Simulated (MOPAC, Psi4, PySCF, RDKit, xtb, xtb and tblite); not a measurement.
Two geometries of SMILES CC/C=C\OC (C5H10O), singlet, relaxed at GFN2-xTB with one dihedral held; other torsions can differ between them too.

Structure A

```
16

C     -2.5597     0.4385     0.0123
C     -1.5923    -0.5381    -0.6620
C     -0.4723    -0.9052     0.2692
C      0.7894    -0.4984     0.3584
O      1.5606     0.3690    -0.3463
C      1.0368     1.0681    -1.4486
H     -3.3962     0.6622    -0.6463
H     -2.0532     1.3697     0.2588
H     -2.9488     0.0108     0.9336
H     -2.1386    -1.4521    -0.9121
H     -1.2359    -0.1062    -1.5943
H     -0.7728    -1.6067     1.0365
H      1.4098    -0.9029     1.1500
H      1.8244     1.7542    -1.7612
H      0.1475     1.6433    -1.1773
H      0.8051     0.3930    -2.2778
```

Structure B

```
16

C     -2.6233     0.2591    -0.0503
C     -1.4690    -0.5001    -0.7085
C     -0.4178    -0.8719     0.2952
C      0.8189    -0.4215     0.4743
O      1.5823     0.4769    -0.2052
C      0.9730     1.5493    -0.8871
H     -3.4016     0.4747    -0.7789
H     -2.2743     1.2002     0.3706
H     -3.0560    -0.3320     0.7538
H     -1.8629    -1.4261    -1.1381
H     -1.0606     0.0902    -1.5257
H     -0.7495    -1.6086     1.0148
H      1.4297    -0.8631     1.2541
H      1.7176     2.3462    -0.9215
H      0.0858     1.9065    -0.3599
H      0.7069     1.2768    -1.9134
```

**Question.** Which is lower in energy at the level wB97X-D/def2-TZVP // GFN2-xTB run with Psi4, and by how much?

**Answer.** A is lower, by 0.39 kcal/mol (dihedral C3–C4–O5–C6: 0° in A, 30° in B).

E(B) − E(A) in kcal/mol at the other levels, on the same two geometries: GFN2-xTB (xtb and tblite) 0.66; MMFF94 // GFN2-xTB (RDKit) 1.24; PBE0/def2-TZVP // GFN2-xTB (Psi4) 0.47; PBE0-D3(BJ)/def2-TZVP // GFN2-xTB (Psi4) 0.47; PBE/def2-TZVP // GFN2-xTB (Psi4) 0.55; PBE-D3(BJ)/def2-TZVP // GFN2-xTB (Psi4) 0.56; UFF // GFN2-xTB (RDKit) -0.58; PM6, restricted, heats of formation // GFN2-xTB (MOPAC) 0.54; PM7, restricted, heats of formation // GFN2-xTB (MOPAC) 0.40; GFN1-xTB // GFN2-xTB (xtb) 0.35; restricted B3LYP/6-31G*, spherical d, density fitting // GFN2-xTB (PySCF) 0.44; restricted LDA (SVWN5)/6-31G*, spherical d, density fitting // GFN2-xTB (PySCF) 0.65; restricted MP2 (frozen core)/6-31G*, spherical d // GFN2-xTB (PySCF) 0.34; restricted Hartree-Fock/6-31G*, spherical d, density fitting // GFN2-xTB (PySCF) 0.21.
